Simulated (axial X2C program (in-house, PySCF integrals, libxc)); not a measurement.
# Estimating the spin–orbit splitting of the π levels of AtCl

All values were computed with an in-house all-electron X2C program for linear molecules (integrals from PySCF). Spin-free means the one-electron spin-free X2C Hamiltonian; two-component (2c) means X2C with spin–orbit coupling and atomic mean-field two-electron Coulomb and Gaunt terms, so the difference of the two also holds small scalar two-electron terms. Basis: At dyall-cv3z [12s14p10d5f1g], Cl dyall-av3z [9s8p3d2f] (cores contracted in-house); Gaussian nuclei, density fitting, unrestricted open shells. Masses: At 209.987 u, Cl 34.969 u.

Hartree–Fock at 2.488 Å, closed shell. Valence p splittings ε(p3/2) − ε(p1/2) of spherical Dirac–Hartree–Fock atoms with fractionally filled p shells: At 6p 3.442 eV, Cl 3p 0.140 eV.

```json
{"filled π level (eV), spin-free": "-13.24", "Cl p share": "0.85", "At p share": "0.14"}
{"filled π level (eV), spin-free": "-10.25", "Cl p share": "0.14", "At p share": "0.81"}
```

In first order a p shell splits by 3ζ/2 and a π orbital by ζ. Estimate the splitting of each π level from the shares.

level -13.24 eV: (2/3) × (0.85 × 0.140 + 0.14 × 3.442) = 0.39 eV; level -10.25 eV: (2/3) × (0.14 × 0.140 + 0.81 × 3.442) = 1.88 eV.

The two-component Hartree–Fock calculation gives:

```tsv
ε(ω = 1/2) (eV)	σ share of it	ε(ω = 3/2) (eV)	splitting (eV)	estimate (eV)
-12.668	0.28	-12.708	-0.04	0.39
-11.193	0.23	-9.342	1.85	1.88
```

The estimate leaves out the mixing of π1/2 with σ1/2 levels, which pushes the ω = 1/2 spinor up or down, the d and f parts of the orbital, small shares of the strongly split outer-core p shell of a metal, the Gaunt term (absent from the atomic values), and the change of the atomic p orbitals with charge; Löwdin shares depend on the basis.

Run times: 3 timed runs behind this (inputs of 2 atoms) needed 3 to 20 s of wall time each, on one thread of Intel Xeon Platinum 8488C (Sapphire Rapids). The hosts were shared with other jobs.
